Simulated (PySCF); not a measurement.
How PBE and PBE0 compare on the dipole moment of molecules with a metal or metalloid centre.

Values in D, from PySCF. Where two bases are given, the first is that of PBE. PBE0 is a level with its own limits.

```csv
system,basis,PBE,PBE0,PBE − PBE0
Ga(F)(OH)2(OH2) singlet,def2-TZVP,2.09,2.10,-0.01
W(Cl)6 singlet,def2-TZVP,0.00,0.00,0.00
Mo(F)6 singlet,def2-TZVP,0.00,0.00,0.00
Ge(OMe)3(OSiH3) singlet,def2-SVP,0.96,1.17,-0.21
Ga(Me)(OSiH3)2 singlet,def2-TZVP,1.52,1.44,0.08
Zn(I)(NH2) singlet,def2-TZVP,1.87,1.91,-0.04
Ga(Me)2(NHMe) singlet,def2-TZVP,0.48,0.35,0.13
Al(F)(OH)(NH2) singlet,def2-TZVP,1.02,0.99,0.03
B(NHMe)3 singlet,def2-SVP,0.38,0.40,-0.02
In(OH)2(OSiH3) singlet,def2-TZVP,3.24,3.31,-0.06
[CH3][Al]([CH3])[Si](C)(C)O singlet,def2-SVP,1.43,1.57,-0.14
Si(OMe)(SMe)3 singlet,def2-SVP,0.69,0.71,-0.02
B(OH)(SH)2 singlet,def2-TZVP,2.20,2.29,-0.09
Ga(OH)2(OSiH3) singlet,def2-TZVP,2.94,2.98,-0.04
B(Cl)2(GeH3) singlet,def2-TZVP,0.19,0.32,-0.13
[Cl][Ge]([Cl])([Cl])[SiH2][GeH3] singlet,def2-TZVP,3.11,3.23,-0.12
Al2(mu-Br)2(OH)4 singlet,def2-TZVP,2.38,2.49,-0.11
Sn(Vi)(OH)2(OEt) singlet,def2-SVP,1.47,1.58,-0.11
In(Cl)(OH)2 singlet,def2-TZVP,1.67,1.67,0.00
B(Vi)(OH)(NH2) singlet,def2-TZVP,2.53,2.47,0.05
[CH3][Al]([CH3])/[CH]=C/[SiH2]N singlet,def2-SVP,1.18,1.24,-0.06
Ga(H)2(F) singlet,def2-TZVP,2.05,2.22,-0.17
Ge(All)(OH)3 singlet,def2-TZVP,0.66,0.78,-0.11
Si(Cl)(Vi)3 singlet,def2-SVP,1.86,2.07,-0.20
```

**Question.** What do these rows say about the size and sign of the difference from PBE0?

**Answer.** The mean difference from PBE0 is -0.06 D (median -0.05) and the mean absolute one 0.08 D (median 0.07); PBE lies above in 5 and below in 19 of 24 cases. It is closest for W(Cl)6 singlet (0.00), Mo(F)6 singlet (0.00), In(Cl)(OH)2 singlet (0.00) and furthest off for Ge(OMe)3(OSiH3) singlet (-0.21), Si(Cl)(Vi)3 singlet (-0.20), Ga(H)2(F) singlet (-0.17).
